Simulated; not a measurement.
All-electron atom: neutral uranium in [Rn] 5f3 6d1 7s2. Calculated with a radial shooting solver on a logarithmic mesh with Libxc functionals: non-relativistic Kohn-Sham, PBE, spin-polarised, spherical densities, point nucleus; open shells are filled with parallel spins first (spin-orbit coupling, left out, can overturn this in heavy ions); relativity is left out, which matters for an element this heavy.

Local quantities along the radius. ELF = 1/(1 + alpha^2) is the electron localisation function; alpha = (tau - tau_W)/tau_unif compares the Pauli kinetic energy density with that of the uniform gas (summed over spins).

```
   r/bohr * ELF (the largest magnitude, 0.999, reaches the edge; | marks zero)
 0.001045 |                                                      *
 0.001236 |                                                      *
  0.00145 |                                                      *
 0.001702 |                                                      *
 0.002013 |                                                      *
 0.002362 |                                                      *
 0.002772 |                                                      *
 0.003279 |                                                      *
 0.003848 |                                                      *
 0.004516 |                                                      *
 0.005342 |                                                      *
 0.006268 |                                                      *
 0.007356 |                                                     *
 0.008702 |                                                    *
  0.01021 |                                                   *
  0.01198 |                                                *
  0.01418 |                                         *
  0.01664 |                               *
  0.01952 |                      *
  0.02309 |                  *
   0.0271 |                   *
   0.0318 |                         *
  0.03762 |                                 *
  0.04415 |                                     *
  0.05181 |                                     *
  0.06129 |                                *
  0.07192 |                        *
   0.0844 |                    *
  0.09984 |                        *
   0.1172 |                                *
   0.1375 |                                    *
   0.1626 |                               *
   0.1909 |                    *
    0.224 |                 *
   0.2649 |                            *
   0.3109 |                                     *
   0.3649 |                                      *
   0.4316 |                            *
   0.5065 |               *
   0.5944 |                 *
   0.7031 |                                 *
   0.8251 |                                      *
   0.9683 |                              *
    1.145 |                  *
    1.344 |                 *
    1.577 |                           *
    1.866 |                                   *
     2.19 |                                *
     2.57 |                   *
     3.04 |        *
    3.567 |        *
    4.186 |                  *
    4.952 |                                     *
    5.811 |                                              *
    6.819 |                                                *
    8.067 |                                              *
    9.467 |                                         *
    11.11 |                             *
    13.14 |          *
```

On this mesh the ELF has minima near r = 0.023, 0.084, 0.22, 0.51, 1.3, 3.6 bohr, which separate the shells, and maxima near 0.044 (0.70), 0.14 (0.68), 0.36 (0.71), 0.83 (0.70), 1.9 (0.65), 6.8 (0.88).

The calculation behind this needed 0.28 s on one thread (processor not recorded).
